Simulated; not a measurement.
Harmonic frequencies (cm⁻¹) at PBE0-D4/def2-TZVP from the program: 44, 70, 104, 190, 222, 239, 382, 523, 560, 595, 670, 774, 841, 904, 926, 948, 950, 953, 979, 1015, 1051, 1068, 1114, 1199, 1252, 1354, 1405, 1418, 1425, 1491, 1499, 2220, 2223, 2228, 2558, 2968, 3045, 3048, 3051, 3112, 3114, 3120.

Each molecule was computed in one conformer, which needn't be the lowest.

Q: Which molecule is it?
A. `CB(C)C[SiH3]`
B. `CCBC[SiH3]`
C. `B[Si](C)(C)C`
D. `CBCC[SiH3]`

A: B.

Wall-clock times of runs on species here: PBE0-D4/def2-TZVP vibrational analysis (4 runs), 2.5 to 5.3 min each. They ran on 4 threads of Arm Neoverse V1 or Intel Xeon 6975P-C. Shared hosts; development build.
